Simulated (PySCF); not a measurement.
## Deuteron quadrupole couplings in `C[S@+](CF)[C@H](F)CF`

Compound: C4H8F3S (charge +1).
Atom-mapped SMILES: `[CH3:1][S@+:2]([CH2:3][F:4])[C@H:5]([F:6])[CH2:7][F:8]` (hydrogens: H9, H10, H11 on C1; H12, H13 on C3; H14 on C5; H15, H16 on C7)

Geometry (GFN2-xTB, Å), atoms numbered from 1 in this order:
```xyz
16
C4H8F3S angstrom
C     -0.8039   -1.1601    0.9938
S      0.0663    0.4160    0.9005
C     -1.3688    1.5369    0.5466
F     -0.8514    2.7220    0.1916
C      0.7234    0.3434   -0.8580
F     -0.3037   -0.0148   -1.6570
C      1.8549   -0.6872   -0.9007
F      2.2164   -0.9712    0.3893
H     -1.3521   -1.3593    0.0766
H     -1.4827   -1.1166    1.8414
H     -0.0645   -1.9363    1.1791
H     -1.9723    1.1456   -0.2792
H     -1.9444    1.6566    1.4694
H      1.0270    1.3635   -1.1191
H      1.5090   -1.6182   -1.3636
H      2.7392   -0.3112   -1.4223
```

Level: PBE0/pcSseg-1 (PySCF, non-relativistic); Q(2H) = 0.00286 b; rigid geometry, the same for H and D, with no vibrational averaging.

Question: Rank these positions by the coupling χzz of a deuteron there, largest first.
A. H11 (methyl hydrogen)
B. H15 (methylene hydrogen)
C. H14 (methine hydrogen)

Answer: A (200 kHz), B (185 kHz), C (181 kHz).

Q: Tabulate Vzz, the asymmetry η and χzz = 234.96 MHz × Q × Vzz for every hydrogen position.

A: 
| atom | bonded to | bond length (Å) | Vzz (au) | η | χzz (kHz) |
| --- | --- | --- | --- | --- | --- |
| H9 | C1 | 1.087 | 0.2998 | 0.07 | 201 |
| H10 | C1 | 1.087 | 0.3033 | 0.08 | 204 |
| H11 | C1 | 1.088 | 0.2982 | 0.06 | 200 |
| H12 | C3 | 1.095 | 0.2733 | 0.07 | 184 |
| H13 | C3 | 1.094 | 0.2777 | 0.07 | 187 |
| H14 | C5 | 1.096 | 0.2693 | 0.04 | 181 |
| H15 | C7 | 1.096 | 0.2759 | 0.06 | 185 |
| H16 | C7 | 1.093 | 0.2806 | 0.06 | 189 |

Q: How does χzz go with the bond length over the 8 C–H bonds?

A: A straight-line fit has a slope of -22.2 kHz for each 0.01 Å, with a correlation coefficient of -0.99, over lengths from 1.087 to 1.096 Å. The longer bonds have the smaller couplings here.

One conformer (not necessarily the lowest) at the GFN2-xTB geometry, without solvent, vibrations or thermal averaging. GFN2-xTB bond lengths can be off by several hundredths of an ångström, more for odd bonds, and the gradients follow them. The basis is small and wasn't made for field gradients, so the couplings can be 20 % off.

Time and hardware: the PBE0/pcSseg-1 NMR shielding run behind this (16 atoms in its input) needed 33 s of wall time on one thread (processor not recorded).
